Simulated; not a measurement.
Consider the substitution at a C–Ge bond: `O[CH]([SiH3])[GeH3]` + CH₃SH → `CSC(O)[SiH3]` + GeH₄.

Gas-phase electronic energies from the program, PBE0-D4/def2-TZVP geometries. CCSD(T)/CBS adds triple-zeta CCSD(T) − MP2 to the extrapolated MP2 energy (def2 sets, frozen cores). This one scheme is used for every species. Functionals use def2-TZVPP. B3LYP here is the variant with VWN-RPA as its local correlation; programs differ in this. For Ge outer-core shells are correlated without core-valence functions, which leaves a few kJ/mol of doubt a bond. Scalar relativity is left out up to krypton. Each species was taken in one conformer, which may not be the lowest.

```json
{"level": "PBE0-D4", "ΔE (kcal/mol)": "1.9"}
{"level": "B3LYP-D4", "ΔE (kcal/mol)": "2.1"}
{"level": "ωB97X-V", "ΔE (kcal/mol)": "2.2"}
{"level": "ωB97M-V", "ΔE (kcal/mol)": "2.3"}
{"level": "B2PLYP", "ΔE (kcal/mol)": "2.7"}
{"level": "B3LYP", "ΔE (kcal/mol)": "2.7"}
{"level": "HF/def2-TZVPP", "ΔE (kcal/mol)": "3.7"}
{"level": "HF/def2-QZVPP", "ΔE (kcal/mol)": "3.4"}
```

Question: What does CCSD(T)/CBS give? (Estimate.)

Answer: The calculation gave: +3.2 kcal/mol. The listed levels differ from it by -1.3, -1.1, -1.0, -0.9, -0.5, -0.5, 0.5, 0.2 kcal/mol.

Largest T1 diagnostic among the species: 0.012.

CCSD(T)/CBS has its own doubt, a few kJ/mol and more with outer-core shells, so smaller differences from it don't rank the levels.

Wall-clock times of runs on species here (5 to 13 atoms): B97M-V/def2-TZVPP single point (2 runs), 0.9 to 2.3 s each; CCSD(T)/def2-TZVPP single point (4 runs), 1.4 s to 6.5 min each. They ran on 2 to 4 threads of various Arm Neoverse and Intel Xeon processors (where recorded). Some hosts were shared, so the times are rough. The program was a development build.
